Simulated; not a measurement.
Reaction (ligand exchange at a Ge–C bond): `Cl[CH2][GeH3]` + `C1=CN1` → `[GeH3][N]1C=C1` + `CCl`

Program: an electronic-structure code. Geometries: PBE0-D4/def2-TZVP. ΔE: electronic, gas phase. CCSD(T)/CBS adds triple-zeta CCSD(T) − MP2 to the extrapolated MP2 energy (def2 sets, frozen cores). This one scheme is used for every species. Functionals use def2-TZVPP. For Ge outer-core shells are correlated without core-valence functions, which leaves a few kJ/mol of doubt a bond. Scalar relativity is left out up to krypton.

`Cl[CH2][GeH3]`:

```xyz
8

Cl   -1.661    0.098   -1.540
C    -0.101   -0.454   -0.882
Ge    0.239    0.366    0.873
H    -0.140   -1.540   -0.805
H     0.674   -0.182   -1.597
H     0.278    1.891    0.711
H    -0.883   -0.038    1.838
H     1.594   -0.140    1.402
```

`C1=CN1`:

```xyz
6

C     0.696   -0.266    0.043
C    -0.096    0.619   -0.406
N    -0.755   -0.654    0.042
H     1.646   -0.727    0.240
H    -0.374    1.528   -0.905
H    -1.118   -0.500    0.987
```

`[GeH3][N]1C=C1`:

Cartesian coordinates in Å:
```
Ge 0.325 -0.184 -1.319
N -0.346 0.798 0.139
C -0.936 0.000 1.269
C 0.225 0.464 1.489
H -0.804 -0.307 -2.357
H 0.801 -1.589 -0.877
H 1.498 0.611 -1.917
H -1.862 -0.489 1.505
H 1.099 0.696 2.068
```

`CCl`:

Cartesian coordinates in Å:
```
C -0.031 -0.130 0.059
Cl 0.348 1.444 -0.663
H -0.110 -0.867 -0.736
H -0.975 -0.049 0.593
H 0.768 -0.399 0.746
```

(1) Is it downhill or uphill in electronic energy at CCSD(T)/CBS, and by how much? (Best estimate.)

(2) What do these levels give: revPBE-D4, B97M-V, PBE0-D4, r2SCAN0-D4, CAM-B3LYP-D4, PBE-QIDH, revPBE, r2SCAN, RPA@PBE/def2-TZVPP, CCSD/def2-SVP, HF/CBS(def2), CCSD/CBS(def2)? (Best estimate.)

Largest T1 diagnostic among the species: 0.013.

Results:

(1) The calculation gave: Downhill: ΔE = -0.05 eV.

(2) The program gave: revPBE-D4 -0.09, B97M-V -0.10, PBE0-D4 -0.05, r2SCAN0-D4 -0.06, CAM-B3LYP-D4 -0.08, PBE-QIDH -0.05, revPBE -0.07, r2SCAN -0.08, RPA@PBE/def2-TZVPP -0.05, CCSD/def2-SVP -0.03, HF/CBS(def2) -0.10, CCSD/CBS(def2) -0.04 eV.

From BLYP to BHLYP (50 % exact exchange), in def2-TZVPP and without D4, ΔE moves by +0.04 eV. Leaving LDA and LC-ωPBE aside and taking each functional with its dispersion term where it has one, the values, not all of them listed here, spread over 0.10 eV, from BLYP-D4 to ωB97M-V.

Wall times of runs on species here (5 to 9 atoms): revPBE-D4/def2-TZVPP single point (4 runs), 0.75 to 2.2 s each; PBE-D4/def2-TZVPP single point (4 runs), 0.9 to 2.8 s each; CAM-B3LYP-D4/def2-TZVPP single point (4 runs), 1 to 3.7 s each; r2SCAN0-D4/def2-TZVPP single point (4 runs), 1.5 to 5.5 s each; wB97M-V/def2-TZVPP single point (4 runs), 3.4 to 14 s each; PBE0-D4/def2-TZVP vibrational analysis (4 runs), 16 s to 2.4 min each. They ran on 2 threads of Arm Neoverse V1 or Arm Neoverse V2 (where recorded). Some hosts were shared with other jobs. The program was a development build.
